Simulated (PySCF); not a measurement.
B(H)(F)2(HOMe) (CH5BF2O), SMILES CO.FBF (of its parts, which are bonded in the computed structure), neutral, multiplicity 1. Atoms are numbered in the order given.

```xyz
10

B      0.6537    -0.5143     0.4805
H      1.8062    -0.8383     0.2774
F      0.4400     0.4648     1.4060
F     -0.3047    -1.4724     0.4529
C     -0.9866     0.9343    -1.1183
O      0.3195     0.3367    -1.0172
H     -1.1210     1.7088    -0.3494
H     -1.7001     0.1207    -0.9466
H     -1.1223     1.3481    -2.1273
H      1.0142     1.0013    -1.1396
```

Geometry optimised at B3LYP-D3(BJ)/def2-SVP.

Calculation: r2SCAN/def2-TZVP run with PySCF.

ESP charges are fitted to the potential on shells at 1.4 to 2.0 van der Waals radii. Atomic charges (e):

| atom | Löwdin | IAO | Mulliken | ESP fit |
|---|---|---|---|---|
| B1 | -1.03 | 0.54 | 0.42 | 0.46 |
| H2 | 0.03 | -0.07 | -0.09 | -0.15 |
| F3 | 0.23 | -0.39 | -0.32 | -0.30 |
| F4 | 0.25 | -0.38 | -0.32 | -0.27 |
| C5 | -0.29 | -0.23 | -0.18 | -0.26 |
| O6 | 0.24 | -0.37 | -0.27 | -0.39 |
| H7 | 0.12 | 0.16 | 0.14 | 0.14 |
| H8 | 0.13 | 0.19 | 0.15 | 0.19 |
| H9 | 0.11 | 0.16 | 0.13 | 0.14 |
| H10 | 0.22 | 0.39 | 0.34 | 0.44 |

Computed Mayer and Wiberg (Löwdin basis) orders of the bonds:
| bond | Mayer | Wiberg |
|---|---|---|
| B1–H2 | 0.97 | 0.92 |
| B1–F3 | 1.07 | 1.97 |
| B1–F4 | 1.09 | 2.00 |
| B1–O6 | 0.49 | 0.85 |
| C5–O6 | 0.88 | 1.40 |
| C5–H7 | 0.97 | 0.94 |
| C5–H8 | 0.97 | 0.93 |
| C5–H9 | 0.97 | 0.94 |
| O6–H10 | 0.87 | 0.94 |
